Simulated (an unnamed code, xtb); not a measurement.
One start relaxed at several levels (xtb for GFN2-xTB, else the unnamed code in def2-TZVP; the unnamed code runs restricted): CH6F2Si2 (intended: SMILES F[SiH2][C@H](F)[SiH3]), flat 2D drawing with 0.05 A of noise.

```xyz
11

F      0.3229    -2.5094     2.1717
Si     0.0871    -1.2057     1.1244
C      0.1336     0.0761    -0.0306
F     -1.6339     0.3283     0.3682
Si    -0.0345     1.3198    -1.1069
H      1.5286    -1.4845     0.7125
H     -1.2651    -1.0405     1.5086
H      0.9778    -0.1956    -0.2516
H     -1.3914     1.3828    -0.8574
H      1.4748     1.0633    -1.5179
H     -0.1999     2.2654    -2.1208
```
Charge 0, spin multiplicity 1.

Bonds are judged by distance (1.2 times the sum of covalent radii, 1.32 for bridging hydrogen, 1.5 where pieces are held stiffly; atoms across a flat four-ring of two O, N, S or halogen bridges, and doubly bridged s-block atoms, are not joined).

```csv
level,first stationary point,lowering from it (kcal/mol),final structure,point group,C–Si bonds (Å),F–Si bonds (Å),C–H bonds (Å),lowest mode (cm⁻¹),"rough cost (core-s, shared machine)"
GFN2-xTB,minimum,0.0,"same bonds, stereoisomer F[SiH2][C@@H](F)[SiH3]",C1,1.911 to 1.918,1.610,1.096,36,-
PBE,minimum of the loosely bound pieces,0.0,"complex of CH5FSi2 + FH (closest contact H···H 1.6 Å), F.F[SiH2]C=[SiH2]",C1,1.720 to 1.823,1.621,1.095,35,200
PBE0,minimum of the loosely bound pieces,0.0,"complex of CH5FSi2 + FH (closest contact H···H 1.7 Å), F.F[SiH2]C=[SiH2]",C1,1.704 to 1.813,1.603,1.087,32,400
```

GFN2-xTB: Another start of this set ends 1.49 kcal/mol lower at this level (same bonds; that end against this one: another conformation, F–Si–C–Si torsions 59° against 165°; C1).
PBE: Another start of this set ends 13.0 kcal/mol lower at this level (the intended structure, SMILES F[SiH2][C@H](F)[SiH3]; C1).
PBE, PBE0: Distances between the pieces and their soft modes are only loosely converged.
PBE0: Another start of this set ends 15.2 kcal/mol lower at this level (the intended structure, SMILES F[SiH2][C@H](F)[SiH3]; C1).
